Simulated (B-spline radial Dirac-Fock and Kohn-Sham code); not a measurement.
# Db⁵⁺: non-radiative channels of the N4 vacancy

System: Db⁵⁺ in the configuration [Rn] 5f14 (predicted ground configuration).

Level of theory: one-electron (LDA, Dirac) transition rates at Dirac-Fock energies; a B-spline atomic structure program. Kinetic energies are configuration averages from the vacuum level; the two-hole energies are estimated from single-hole states.

```
transition  kinetic energy (eV)  width (meV)  share (%)
   N4-N6O3                103.1          907       15.8
   N4-N6O4                245.1          925       16.1
   N4-N6O5                265.1          955       16.7
   N4-N7O4                268.7          961       16.8
   N4-N6P1                370.2          193        3.4
   N4-N6P2                404.7          161        2.8
   N4-N6P3                431.8          142        2.5
   N4-O3O4                653.6          131        2.3
   N4-O4O5                814.0          173        3.0
   N4-O4O7                980.5          153        2.7
```

Coster-Kronig rates are the weakest part of this model and often come out 1.5 to 2.5 times too large. The listed channels hold 82 % of the non-radiative rate. Summed by principal shells, of 5.73 eV in all: NNO 71.8 %, NOO 17.7 %, NNP 9.2 %, NOP 1.2 %.

Values without a named source are computed, but for edge energies of neutral atoms, which are taken from tables.
